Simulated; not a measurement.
Consider the formal exchange of groups at a B–O bond: `BB(F)OC` + CH₄ → `BB(C)F` + CH₃OH.

Program: an electronic-structure code. Geometries: PBE0-D4/def2-TZVP. ΔE: electronic, gas phase. CCSD(T)/CBS is the MP2 limit (def2-TZVPP, def2-QZVPP) plus CCSD(T) − MP2 in def2-TZVPP, frozen cores. This one scheme is used for every species. Each species was taken in one conformer, which may not be the lowest.

`BB(F)OC`:

Cartesian coordinates in Å:
```
B 0.730 1.460 0.140
B 0.660 0.139 -0.920
F 1.388 0.175 -2.041
O -0.077 -0.976 -0.744
C -0.890 -1.138 0.397
H -0.018 2.390 0.045
H 1.540 1.522 1.021
H -0.847 -0.270 1.066
H -1.925 -1.283 0.083
H -0.560 -2.019 0.952
```

CH₄:

Cartesian coordinates in Å:
```
C 0.000 0.000 0.000
H -0.667 0.850 -0.142
H -0.441 -0.888 -0.452
H 0.148 -0.171 1.066
H 0.960 0.209 -0.471
```

`BB(C)F`:

Z-matrix (Å, degrees):
```
C
B 1 1.566
H 1 1.091 2 114.9
H 1 1.097 2 108.4 3 -120.7
H 1 1.095 2 110.2 3 123.3
F 2 1.340 1 116.6 3 -172.8
B 2 1.680 1 123.7 3 7.8
H 7 1.199 2 121.8 1 -89.4
H 7 1.199 2 122.1 1 87.0
```

CH₃OH:

Cartesian coordinates in Å:
```
C 0.256 0.073 -0.237
O -0.349 -0.018 1.033
H 1.253 0.487 -0.087
H -0.291 0.741 -0.914
H 0.362 -0.906 -0.720
H -1.231 -0.378 0.925
```

```tsv
level	ΔE (kJ/mol)
CCSD(T)/def2-SVP	161.5
MP2/CBS(def2)	145.1
```

Q: What does CCSD(T)/CBS give? (An estimate is asked.)

A: The calculation gave: +143.7 kJ/mol. The listed levels differ from it by 17.8, 1.4 kJ/mol.

Largest T1 diagnostic among the species: 0.013.

From BLYP to BHLYP (50 % exact exchange), in def2-TZVPP and without D4, ΔE moves by +4.0 kJ/mol. Leaving LDA and LC-ωPBE aside and taking each functional with its dispersion term where it has one, the values, not all of them listed here, spread over 10.9 kJ/mol, from revPBE-D4 to BHLYP-D4. LDA lies +8.1 kJ/mol from PBE without D4.

CCSD(T)/CBS has its own doubt, a few kJ/mol and more with outer-core shells, so smaller differences from it don't rank the levels.

Wall-clock times of runs on species here (5 to 10 atoms): revPBE-D4/def2-TZVPP single point (4 runs), 0.25 to 2.9 s each; PBE0-D4/def2-TZVPP single point (4 runs), 0.25 to 3.4 s each; PBE-D4/def2-TZVPP single point (4 runs), 0.3 to 3.1 s each; PBE0-D4/def2-TZVP relaxation (4 runs), 0.85 to 74 s each; CCSD(T)/def2-TZVPP single point (4 runs), 0.55 s to 2.7 min each; PBE0-D4/def2-TZVP vibrational analysis (4 runs), 1.7 s to 2.7 min each. They ran on 2 threads of AMD EPYC 7B13 or Arm Neoverse V1 (where recorded). Some hosts were shared, and the program was a development build.
